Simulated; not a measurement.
Species: Hg₂, charge 0, multiplicity 1. SMILES: [Hg].[Hg]
Structure (B3LYP-D3(BJ)/def2-TZVP minimum search):
```xyz
2

Hg     0.0000     0.0000    -1.8733
Hg     0.0000     0.0000     1.8733
```
Charge 0, spin multiplicity 1.

Computed values are from the program. Cores are frozen in the correlated levels unless marked. Open shells are spin-unrestricted. No spin-orbit coupling. The frozen core is the preceding noble-gas configuration, with the filled d and f shells of earlier blocks. In def2 rows, elements after Kr have scalar-relativistic effective core potentials. CBS marks a two-point X^-3 extrapolation of the correlation energy; Hartree-Fock from the larger set.

- atomisation energy De: 1.3 kcal/mol at CCSD(T)/CBS(def2-TZVPPD,def2-QZVPPD)
- vertical ionisation energy (to the doublet): 9.57 eV at CCSD(T)/CBS(def2-TZVPPD,def2-QZVPPD)
- total energy: -306.0166 Eh at CCSD(T)/CBS(def2-TZVPPD,def2-QZVPPD)
- dipole moment: 0.00 D at CCSD(T)/def2-SVPD
- T1 diagnostic: 0.016 at CCSD/def2-QZVPP
